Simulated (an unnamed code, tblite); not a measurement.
Adding an electron: the cluster GaC₆⁺ (the lowest singlet isomer of a short search). The state is a singlet with charge 1. Geometry: r2SCAN-D4/def2-SVP. The unnamed code, gas phase; energy differences of separate SCF runs; the reduced species was run as a doublet alone.

```xyz
7

Ga    3.038    0.567   -0.910
C     0.149    0.507    0.817
C    -1.527   -0.283    0.455
C     0.894    0.164   -0.265
C    -1.399   -0.893   -0.717
C    -1.006    0.447    1.434
C    -0.150   -0.510   -0.815
```

The xTB rows come from tblite. HSE06 is defined as in plane-wave codes, on full-range PBE exchange. Another isomer (singlet) lies 0.21 eV lower at r2SCAN-D4/def2-TZVP; other spin states weren't run for this one.

```json
{"level": "GFN1-xTB", "−HOMO (eV)": "16.38", "−LUMO (eV)": "15.56", "vertical EA (eV)": "12.36", "HOMO–LUMO gap (eV)": "0.83", "remarks": "–"}
{"level": "GFN2-xTB", "−HOMO (eV)": "16.27", "−LUMO (eV)": "15.71", "vertical EA (eV)": "12.26", "HOMO–LUMO gap (eV)": "0.57", "remarks": "–"}
{"level": "PBE0-D4/def2-TZVP", "−HOMO (eV)": "12.68", "−LUMO (eV)": "9.38", "vertical EA (eV)": "7.55", "HOMO–LUMO gap (eV)": "3.30", "remarks": "restricted SCF unstable in HF (+1 singlet)"}
```

Q: Estimate the rows for PBE-D4/def2-TZVP, HSE06-D4/def2-TZVP.

A: 
| level | −HOMO (eV) | −LUMO (eV) | vertical EA (eV) | HOMO–LUMO gap (eV) | remarks |
| --- | --- | --- | --- | --- | --- |
| PBE-D4/def2-TZVP | 11.82 | 10.10 | 7.42 | 1.72 | restricted SCF unstable in HF (+1 singlet) |
| HSE06-D4/def2-TZVP | 12.29 | 9.75 | 7.54 | 2.55 | restricted SCF unstable in HF (+1 singlet) |

  Raw xTB energy differences between charge states are shifted by several eV; the methods need an empirical correction for them.

Run times on Arm Neoverse N1, for example: PBE-D4/def2-TZVP single point in the unnamed code (2 runs), 3.7 to 7.5 s each on 4 threads; PBE0-D4/def2-TZVP single point in the unnamed code (2 runs), 9 to 15 s each on 4 threads. The times give a sense of scale, and aren't a controlled comparison. The hosts were shared, and the unnamed code was a development build.
